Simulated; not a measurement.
Mean bond length (Å) of eight silicon and germanium compounds: PBE-D3(BJ) beside r2SCAN-D4, computed with an electronic-structure code for isolated molecules in the bases named; differences from unrounded values. The eight are the first of their class met in an unordered collection, after screening for sound electronic states; none was chosen by its value. Each level has its own optimised geometry.

| molecule | basis | r2SCAN-D4 | PBE-D3(BJ) | difference |
|---|---|---|---|---|
| C₂H₉ClOSi₂, SMILES CO[Si@H](Cl)[SiH2]C | def2-SVP | 1.464 | [?] | [?] |
| 4,5-dihydro-1,3-oxazol-2-ylsilane (C3H7NOSi), SMILES [SiH3]C1=NCCO1 | def2-SVP | 1.375 | [?] | [?] |
| C₂H₆GeO₂, SMILES C=C[O][GeH2][OH] | def2-SVP | 1.358 | [?] | [?] |
| C2H12OSi3, SMILES CCO[SiH2][SiH2][SiH3] | def2-SVP | 1.489 | 1.497 | 0.009 |
| Si(H)(vinyl)(NH2)2 (C2H8N2Si), SMILES C=C[SiH](N)N | def2-SVP | 1.294 | 1.303 | 0.009 |
| Se(Br)(OSiH3) (BrH3OSeSi), SMILES [SiH3]O[Se]Br | def2-SVP | 1.719 | 1.733 | 0.015 |
| CH5FN2Si2, SMILES F[Si@@H]1C=N[SiH2]N1 | def2-SVP | 1.515 | 1.526 | 0.010 |
| Si(H)(OH)(SeH)2 (H4OSe2Si), SMILES O[SiH]([SeH])[SeH] | def2-SVP | 1.661 | 1.675 | 0.013 |

Fill in the missing entries. (The exact figures need the calculation; the answer reports its results.)


- C₂H₉ClOSi₂, SMILES CO[Si@H](Cl)[SiH2]C, PBE-D3(BJ): 1.473
- C₂H₉ClOSi₂, SMILES CO[Si@H](Cl)[SiH2]C, difference: 0.009
- 4,5-dihydro-1,3-oxazol-2-ylsilane (C3H7NOSi), SMILES [SiH3]C1=NCCO1, PBE-D3(BJ): 1.383
- 4,5-dihydro-1,3-oxazol-2-ylsilane (C3H7NOSi), SMILES [SiH3]C1=NCCO1, difference: 0.008
- C₂H₆GeO₂, SMILES C=C[O][GeH2][OH], PBE-D3(BJ): 1.369
- C₂H₆GeO₂, SMILES C=C[O][GeH2][OH], difference: 0.011

PBE-D3(BJ) lies below r2SCAN-D4 in 0 and above it in 8 of the eight; the mean signed difference is 0.010 and the largest 0.015 Å.
